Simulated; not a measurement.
Species: neutral erbium. Configuration: [Xe] 4f12 6s2.

All-electron calculation, Dirac Kohn-Sham, PBE, spin-unpolarised, spherical densities, point nucleus; open shells fill j = l - 1/2 first. Program: a radial shooting solver on a logarithmic mesh with Libxc functionals.

Energy parts (eV):
part                      energy
total                 -356462.39
kinetic                393530.33
electron-nucleus      -882103.28
Hartree                139710.29
exchange-correlation    -7599.72

Orbitals (lengths in bohr, moments of r in powers of bohr; r(max) is where P^2 peaks):
orbital  occ.  eigenvalue (eV)   r(max)      <r^2>   <1/r>
1s1/2       2        -57308.79  0.01285  0.0005677   77.59
2s1/2       2        -9621.847  0.07340   0.008774   18.66
2p1/2       2        -9163.700  0.05512   0.006329   18.63
2p3/2       4        -8246.762  0.06134   0.007549   16.15
3s1/2       2        -2155.687   0.2074    0.05793   6.828
3p1/2       2        -1954.856   0.1950    0.05362   6.742
3p3/2       4        -1762.268   0.2080    0.06046   6.110
3d3/2       4        -1419.188   0.1642    0.04763   5.995
3d5/2       6        -1377.103   0.1679    0.04953   5.841
4s1/2       2        -425.1557   0.4743     0.2917   2.855
4p1/2       2        -344.9280   0.4765     0.3047   2.746
4p3/2       4        -301.6032   0.5042     0.3427   2.527
4d3/2       4        -169.6763   0.5069     0.3874   2.305
4d5/2       6        -161.8050   0.5159     0.4025   2.251
4f5/2       6          -3.6821   0.5067     0.9438   1.658
4f7/2       6          -2.6013   0.5122      1.022   1.626
5s1/2       2         -51.7476    1.114      1.774   1.064
5p1/2       2         -30.1816    1.217      2.299  0.9297
5p3/2       4         -24.8396    1.305      2.689  0.8509
6s1/2       2          -3.8330    3.375      18.46  0.3121

The highest occupied level is 4f7/2 at -2.601 eV. Summed over all electrons, <r^2> = 75.15 bohr^2, which gives a Langevin (diamagnetic) susceptibility term of -59.5 x 10^-6 cm^3/mol. The density falls to 0.001 e/bohr^3 at r = 5.10 bohr.

Cost: the run behind this took 0.2 s on one thread of Arm Neoverse V2. The host was shared with other jobs, which can slow a run.
